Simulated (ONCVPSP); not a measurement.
**Building the ONCV potential for Fr (Z = 87) (PBE, fully relativistic).**

ONCVPSP 4.0.1 was run on this input:

```
# ATOM AND REFERENCE CONFIGURATION
# atsym  z   nc   nv     iexc    psfile
  Fr 87.00   13    3        4      upf
#
#   n    l    f
    1    0    2.00
    2    0    2.00
    2    1    6.00
    3    0    2.00
    3    1    6.00
    3    2   10.00
    4    0    2.00
    4    1    6.00
    4    2   10.00
    4    3   14.00
    5    0    2.00
    5    1    6.00
    5    2   10.00
    6    0    2.00
    6    1    6.00
    7    0    1.00
#
# PSEUDOPOTENTIAL AND OPTIMIZATION
# lmax
    2
#
#   l,   rc,      ep,       ncon, nbas, qcut
    0    2.65    0.00    5    9    3.80
    1    2.05    0.00    4    7    4.80
    2    2.10    0.03    3    6    3.90
#
# LOCAL POTENTIAL
# lloc, lpopt,  rc(5),   dvloc0
    4    1    1.55    6.00
#
# VANDERBILT-KLEINMAN-BYLANDER PROJECTORs
# l, nproj, debl
    0    2    0.50
    1    2    0.60
    2    1    1.80
#
# MODEL CORE CHARGE
# icmod, fcfact, rcfact
    1    0.20    0.00
#
# LOG DERIVATIVE ANALYSIS
# epsh1, epsh2, depsh
   -3.00    5.00    0.02
#
# OUTPUT GRID
# rlmax, drl
    6.00    0.01
#
# TEST CONFIGURATIONS
# ncnf
    4
# nvcnf
#   n    l    f
    3
    6    0    2.00
    6    1    6.00
    7    0    0.00
#
    3
    6    0    2.00
    6    1    6.00
    7    0    0.50
#
    4
    6    0    2.00
    6    1    6.00
    7    0    0.00
    7    1    1.00
#
    3
    6    0    1.00
    6    1    6.00
    7    0    1.00
#
```

Command:

```bash
oncvpspr.x < Fr.dat > Fr.out
```

The program printed (shortened: citation, most of the input echo, consistency checks and plot data are left out):

```
ONCVPSP  (Optimized Norm-Conservinng Vanderbilt PSeudopotential)
relativistic version 4.0.1

#   n    l    f        energy (Ha)
    1    0    2.00    -3.7194515D+03
    2    0    2.00    -6.7970879D+02
    2    1    6.00    -5.4709670D+02    -6.5404603D+02
    3    0    2.00    -1.6762215D+02
    3    1    6.00    -1.3174705D+02    -1.5601612D+02
    3    2   10.00    -1.0800627D+02    -1.1306085D+02
    4    0    2.00    -4.0543028D+01
    4    1    6.00    -2.9275185D+01    -3.5414368D+01
    4    2   10.00    -1.9877481D+01    -2.1019099D+01
    4    3   14.00    -8.8057516D+00    -9.0857049D+00
    5    0    2.00    -8.1121519D+00
    5    1    6.00    -4.9173995D+00    -6.2320089D+00
    5    2   10.00    -2.0299184D+00    -2.2122600D+00
    6    0    2.00    -1.0383121D+00
    6    1    6.00    -4.0436069D-01    -5.7154976D-01
    7    0    1.00    -7.9815107D-02

Reference configufation results
  iterations    26
  all-electron total energy (Ha)   -2.43287530D+04

Begin loop to  construct optimized pseudo wave functions
and semi-local pseudopoentials for all angular momenta

Calculating optimized projector #   1

 for l=   0

    Fraction of norm inside rc  0.925792
    Optimizing pswf for qcut=   3.80 a_B^-1,  ecut=   7.24 Ha
    Residual kinetic energy error=  4.36D-04 Ha

    Energy error per electron        Cutoff
         Ha          eV             Ha
         0.01000     0.27211        4.73
         0.00100     0.02721        6.68
         0.00010     0.00272       23.25
         0.00001     0.00027       32.35

Calculating optimized projector #   2

 for l=   0

    Fraction of norm inside rc  0.042462
    Optimizing pswf for qcut=   3.80 a_B^-1,  ecut=   7.24 Ha
    Residual kinetic energy error=  1.16D-04 Ha

    Energy error per electron        Cutoff
         Ha          eV             Ha
         0.01000     0.27211        1.84
         0.00100     0.02721        5.48
         0.00010     0.00272        7.48
         0.00001     0.00027       19.06

   Wellstate for l =  1  n =  7 kap= -2
     eigenvalue =   0.1956
     asymptotic potential =   0.6956
     half-point radius =  6.7774

Calculating optimized projector #   1

 for l=   1

    Fraction of norm inside rc  0.395353
    Optimizing pswf for qcut=   4.80 a_B^-1,  ecut=  11.51 Ha
    Residual kinetic energy error=  6.47D-05 Ha

    Energy error per electron        Cutoff
         Ha          eV             Ha
         0.01000     0.27211        6.36
         0.00100     0.02721        8.99
         0.00010     0.00272       11.36
         0.00001     0.00027       20.50

Calculating optimized projector #   2

 for l=   1

    Fraction of norm inside rc  0.099548
    Optimizing pswf for qcut=   4.80 a_B^-1,  ecut=  11.51 Ha
    Residual kinetic energy error=  1.01D-04 Ha

    Energy error per electron        Cutoff
         Ha          eV             Ha
         0.01000     0.27211        4.62
         0.00100     0.02721        8.04
         0.00010     0.00272       12.47
         0.00001     0.00027       43.68

   Wellstate for l =  1  n =  7 kap=  1
     eigenvalue =   0.0285

Calculating optimized projector #   1

 for l=   1

    Fraction of norm inside rc  0.551579
    Optimizing pswf for qcut=   4.80 a_B^-1,  ecut=  11.51 Ha
    Residual kinetic energy error=  4.07D-04 Ha

    Energy error per electron        Cutoff
         Ha          eV             Ha
         0.01000     0.27211        7.24
         0.00100     0.02721       10.49
         0.00010     0.00272       25.19
         0.00001     0.00027       34.47

Calculating optimized projector #   2

 for l=   1

    Fraction of norm inside rc  0.092207
    Optimizing pswf for qcut=   4.80 a_B^-1,  ecut=  11.51 Ha
    Residual kinetic energy error=  1.48D-04 Ha

    Energy error per electron        Cutoff
         Ha          eV             Ha
         0.01000     0.27211        4.56
         0.00100     0.02721        9.22
         0.00010     0.00272       12.11
         0.00001     0.00027       28.70

   Wellstate for l =  2  n =  6 kap= -3
     eigenvalue =   0.0300
     asymptotic potential =   0.5300
     half-point radius = 10.5999

Calculating optimized projector #   1

 for l=   2

    Fraction of norm inside rc  0.056539
    Optimizing pswf for qcut=   3.89 a_B^-1,  ecut=   7.57 Ha
    Residual kinetic energy error=  7.82D-04 Ha

    Energy error per electron        Cutoff
         Ha          eV             Ha
         0.01000     0.27211        1.71
         0.00100     0.02721        5.52
         0.00010     0.00272       30.39
         0.00001     0.00027       63.39

   Wellstate for l =  2  n =  6 kap=  2
     eigenvalue =   0.0300

Calculating optimized projector #   1

 for l=   2

    Fraction of norm inside rc  0.067614
    Optimizing pswf for qcut=   3.89 a_B^-1,  ecut=   7.57 Ha
    Residual kinetic energy error=  3.68D-04 Ha

    Energy error per electron        Cutoff
         Ha          eV             Ha
         0.01000     0.27211        1.85
         0.00100     0.02721        3.07
         0.00010     0.00272       27.64
         0.00001     0.00027       55.49

Construct Vanderbilt / Kleinmman-Bylander projectors

B matrix Hermiticity error, ll=  0  kap= -1
   1   2    5.2499D-05

  Orthonormal projector coefficients  4.2233E+00  1.1031E+00

B matrix Hermiticity error, ll=  1  kap= -2
   1   2    3.7637D-05

  Orthonormal projector coefficients  4.1175E+00  9.8467E-01

B matrix Hermiticity error, ll=  1  kap=  1
   1   2    5.2942D-05

  Orthonormal projector coefficients  3.6740E+00  7.1379E-01

 Orthonormal scalar projector coefficients, l =  1
  3.7659E+00  7.5313E-01  3.3856E-01  6.3675E-03

 Orthonormal spin-orbit projector coefficients, l =  1
  1.4309E+00 -1.1756E+00  2.7403E-01 -5.3059E-02

 Orthonormal scalar projector coefficients, l =  2
  1.3513E+00  7.5945E-03

 Orthonormal spin-orbit projector coefficients, l =  2
  9.3326E-02 -7.3309E-02

Model core correction analysis
  based on d2Exc/dn_idn_j

d2excae - all-electron derivatives

   -1.869872D-02   -1.311280D-02   -6.103268D-04
   -1.336552D-02   -1.191565D-02   -1.946964D-04
   -7.639968D-04   -4.512902D-04   -4.173088D-05

d2excps - pseudofunction derivatives with no core correction

   -3.539020D-02   -2.038320D-02   -1.664335D-03
   -2.076178D-02   -1.774536D-02   -4.490236D-04
   -1.894863D-03   -8.323812D-04   -1.267518D-04

rms 2nd derivative error    6.853720E-03

Polynomial model core charge

d2excps - pseudofunction derivatives with core correction

   -2.000762D-02   -1.563686D-02   -5.614493D-04
   -1.598652D-02   -1.558856D-02   -1.651967D-04
   -7.741605D-04   -5.204033D-04   -4.332216D-05

rms 2nd derivative error    1.778016E-03

Pseudoatom total energy  -19.531445

Diagnostic tests using Vanderbilt-Kleinman-Bylander pseudopotentials
  relativistic with J = L +/- 1/2 projectors

   l  kap   rcore       rmatch      e in        delta e    norm test   slope test

   0  -1   2.6646901   2.7455958  -1.0383121   0.0000001   1.0000941   1.0000922
   0  -1   2.6646901   2.7455958  -0.0798151   0.0000006   1.0000193   1.0000164

   1  -2   2.0603146   2.1228702  -0.4043607  -0.0000033   1.0000543   1.0001034
   1   1   2.0603146   2.1228702  -0.5715498   0.0000006   1.0000737   1.0000748
   1  -2   2.0603146   2.1228702   0.1956393   0.0000023   1.0001744   1.0001744
   1   1   2.0603146   2.1228702   0.1512150   0.0000008   1.0001941   1.0001941

   2  -3   2.1102089   2.1742794   0.0300000  -0.0005061   0.9999645   0.9999645
   2   2   2.1102089   2.1742794   0.0230164  -0.0003450   0.9999859   0.9999859

Diagnostic tests using Vanderbilt-Kleinman-Bylander pseudopotentials
  relativistic with scalar and spin-orbit non-local projectors

   l  kap   rcore       rmatch      e in        delta e    norm test   slope test

   0  -1   2.6646901   2.7455958  -1.0383121   0.0000001   1.0000941   1.0000922
   0  -1   2.6646901   2.7455958  -0.0798151   0.0000006   1.0000193   1.0000164

   1  -2   2.0603146   2.1228702  -0.4043607  -0.0000033   1.0000543   1.0001034
   1   1   2.0603146   2.1228702  -0.5715498   0.0000006   1.0000737   1.0000748
   1  -2   2.0603146   2.1228702   0.1956393   0.0000023   1.0001744   1.0001744
   1   1   2.0603146   2.1228702   0.1512150   0.0000008   1.0001941   1.0001941

   2  -3   2.1102089   2.1742794   0.0300000  -0.0005061   0.9999645   0.9999645
   2   2   2.1102089   2.1742794   0.0230164  -0.0003450   0.9999859   0.9999859

Ghost test for J = L + 1/2

 Testing for bound ghosts
   n   l    E NL Schr. Eq   E Basis Diag.   E Cutoff

   1   0       -1.038312       -1.038311     49.37
   2   0       -0.079815       -0.049461     49.37

   2   1       -0.404364       -0.402521     52.24

   3   2       -0.007274        0.072080     26.76

 Testing for highly-localized positive-energy ghosts
       l    <radius>/rc     E Basis Diag.   E Cutoff

       0        0.812988        3.505183     49.37  WARNING - GHOST(+)

Ghost test for J = L - 1/2

 Testing for bound ghosts
   n   l    E NL Schr. Eq   E Basis Diag.   E Cutoff

   1   0       -1.038312       -1.038311     49.37
   2   0       -0.079815       -0.049461     49.37

   2   1       -0.571549       -0.571103     52.24

   3   2       -0.009825        0.060413     26.76

 Testing for highly-localized positive-energy ghosts
       l    <radius>/rc     E Basis Diag.   E Cutoff

       0        0.812988        3.505183     49.37  WARNING - GHOST(+)

Test configuration 0

   n   l kap    f        eae           eps        diff
   1   0  -1  2.0000-3719.45152311
   2   0  -1  2.0000 -679.70879330
   2   1  -2  4.0000 -547.09669516
   2   1   1  2.0000 -654.04602689
   3   0  -1  2.0000 -167.62214934
   3   1  -2  4.0000 -131.74704589
   3   1   1  2.0000 -156.01612192
   3   2  -3  6.0000 -108.00627359
   3   2   2  4.0000 -113.06084744
   4   0  -1  2.0000  -40.54302807
   4   1  -2  4.0000  -29.27518485
   4   1   1  2.0000  -35.41436811
   4   2  -3  6.0000  -19.87748090
   4   2   2  4.0000  -21.01909867
   4   3  -4  8.0000   -8.80575157
   4   3   3  6.0000   -9.08570490
   5   0  -1  2.0000   -8.11215185
   5   1  -2  4.0000   -4.91739948
   5   1   1  2.0000   -6.23200887
   5   2  -3  6.0000   -2.02991837
   5   2   2  4.0000   -2.21226004
   6   0  -1  2.0000   -1.03831207   -1.03831198    9.18E-08
   6   1  -2  4.0000   -0.40436069   -0.40436401   -3.32E-06
   6   1   1  2.0000   -0.57154976   -0.57154917    5.90E-07
   7   0  -1  1.0000   -0.07981511   -0.07981453    5.81E-07

    Total energies and differences
      AE_ref= -2.43287530E+04  AE_tst= -2.43287530E+04  dif=  0.00E+00
      PS_ref= -1.95314452E+01  PS_tst= -1.95314452E+01  dif= -3.20E-14
      PSP excitation error=  3.20E-14

Test configuration 1

   n   l kap    f        eae           eps        diff
   1   0  -1  2.0000-3719.64655410
   2   0  -1  2.0000 -679.90366662
   2   1  -2  4.0000 -547.29154955
   2   1   1  2.0000 -654.24088617
   3   0  -1  2.0000 -167.81702665
   3   1  -2  4.0000 -131.94191827
   3   1   1  2.0000 -156.21099749
   3   2  -3  6.0000 -108.20114651
   3   2   2  4.0000 -113.25572010
   4   0  -1  2.0000  -40.73786991
   4   1  -2  4.0000  -29.47000982
   4   1   1  2.0000  -35.60920750
   4   2  -3  6.0000  -20.07229731
   4   2   2  4.0000  -21.21391969
   4   3  -4  8.0000   -9.00056522
   4   3   3  6.0000   -9.28052077
   5   0  -1  2.0000   -8.30680299
   5   1  -2  4.0000   -5.11192189
   5   1   1  2.0000   -6.42661914
   5   2  -3  6.0000   -2.22422376
   5   2   2  4.0000   -2.40660113
   6   0  -1  2.0000   -1.23194432   -1.23238396   -4.40E-04
   6   1  -2  4.0000   -0.59436658   -0.59434413    2.24E-05
   6   1   1  2.0000   -0.76383559   -0.76392761   -9.20E-05
   7   0  -1  0.0000   -0.21836536   -0.21836536    0.00E+00

    Total energies and differences
      AE_ref= -2.43287530E+04  AE_tst= -2.43286048E+04  dif=  1.48E-01
      PS_ref= -1.95314452E+01  PS_tst= -1.93832057E+01  dif=  1.48E-01
      PSP excitation error= -1.43E-05

Test configuration 2

   n   l kap    f        eae           eps        diff
   1   0  -1  2.0000-3719.54294414
   2   0  -1  2.0000 -679.80015662
   2   1  -2  4.0000 -547.18805125
   2   1   1  2.0000 -654.13738453
   3   0  -1  2.0000 -167.71351552
   3   1  -2  4.0000 -131.83841025
   3   1   1  2.0000 -156.10748733
   3   2  -3  6.0000 -108.09763806
   3   2   2  4.0000 -113.15221176
   4   0  -1  2.0000  -40.63438218
   4   1  -2  4.0000  -29.36653283
   4   1   1  2.0000  -35.50572128
   4   2  -3  6.0000  -19.96882576
   4   2   2  4.0000  -21.11044519
   4   3  -4  8.0000   -8.89709550
   4   3   3  6.0000   -9.17704962
   5   0  -1  2.0000   -8.20343786
   5   1  -2  4.0000   -5.00863799
   5   1   1  2.0000   -6.32327981
   5   2  -3  6.0000   -2.12107679
   5   2   2  4.0000   -2.30343145
   6   0  -1  2.0000   -1.12926868   -1.12942797   -1.59E-04
   6   1  -2  4.0000   -0.49400124   -0.49398864    1.26E-05
   6   1   1  2.0000   -0.66204397   -0.66207162   -2.77E-05
   7   0  -1  0.5000   -0.14713106   -0.14714273   -1.17E-05

    Total energies and differences
      AE_ref= -2.43287530E+04  AE_tst= -2.43286966E+04  dif=  5.64E-02
      PS_ref= -1.95314452E+01  PS_tst= -1.94750620E+01  dif=  5.64E-02
      PSP excitation error= -1.02E-06

Test configuration 3

   n   l kap    f        eae           eps        diff
   1   0  -1  2.0000-3719.50505558
   2   0  -1  2.0000 -679.76226094
   2   1  -2  4.0000 -547.15014205
   2   1   1  2.0000 -654.09946516
   3   0  -1  2.0000 -167.67566840
   3   1  -2  4.0000 -131.80056184
   3   1   1  2.0000 -156.06963541
   3   2  -3  6.0000 -108.05978866
   3   2   2  4.0000 -113.11436051
   4   0  -1  2.0000  -40.59655175
   4   1  -2  4.0000  -29.32869931
   4   1   1  2.0000  -35.46788921
   4   2  -3  6.0000  -19.93099111
   4   2   2  4.0000  -21.07261083
   4   3  -4  8.0000   -8.85926310
   4   3   3  6.0000   -9.13921728
   5   0  -1  2.0000   -8.16560251
   5   1  -2  4.0000   -4.97076630
   5   1   1  2.0000   -6.28543237
   5   2  -3  6.0000   -2.08316366
   5   2   2  4.0000   -2.26552244
   6   0  -1  2.0000   -1.09148415   -1.09186118   -3.77E-04
   6   1  -2  4.0000   -0.45517265   -0.45514376    2.89E-05
   6   1   1  2.0000   -0.62388776   -0.62396016   -7.24E-05
   7   0  -1  0.0000   -0.10712873   -0.21836536   -1.11E-01
   7   1  -2  0.6667   -0.04435417   -0.04435323    9.43E-07
   7   1   1  0.3333   -0.05234993   -0.05235348   -3.55E-06

    Total energies and differences
      AE_ref= -2.43287530E+04  AE_tst= -2.43286947E+04  dif=  5.83E-02
      PS_ref= -1.95314452E+01  PS_tst= -1.94731080E+01  dif=  5.83E-02
      PSP excitation error= -1.34E-05

Test configuration 4

   n   l kap    f        eae           eps        diff
   1   0  -1  2.0000-3719.87902300
   2   0  -1  2.0000 -680.13234816
   2   1  -2  4.0000 -547.52008458
   2   1   1  2.0000 -654.46976445
   3   0  -1  2.0000 -168.04514533
   3   1  -2  4.0000 -132.16997617
   3   1   1  2.0000 -156.43915501
   3   2  -3  6.0000 -108.42915709
   3   2   2  4.0000 -113.48374514
   4   0  -1  2.0000  -40.96516781
   4   1  -2  4.0000  -29.69701726
   4   1   1  2.0000  -35.83648185
   4   2  -3  6.0000  -20.29912262
   4   2   2  4.0000  -21.44083685
   4   3  -4  8.0000   -9.22728048
   4   3   3  6.0000   -9.50728157
   5   0  -1  2.0000   -8.52997532
   5   1  -2  4.0000   -5.33290757
   5   1   1  2.0000   -6.64914673
   5   2  -3  6.0000   -2.43875786
   5   2   2  4.0000   -2.62243057
   6   0  -1  1.0000   -1.40317962   -1.41307458   -9.89E-03
   6   1  -2  4.0000   -0.73002531   -0.73083887   -8.14E-04
   6   1   1  2.0000   -0.91669179   -0.91987752   -3.19E-03
   7   0  -1  1.0000   -0.27758082   -0.27830004   -7.19E-04

    Total energies and differences
      AE_ref= -2.43287530E+04  AE_tst= -2.43275363E+04  dif=  1.22E+00
      PS_ref= -1.95314452E+01  PS_tst= -1.83100848E+01  dif=  1.22E+00
      PSP excitation error= -4.62E-03
```

The run took about 4.6 s on one core of a shared server CPU.
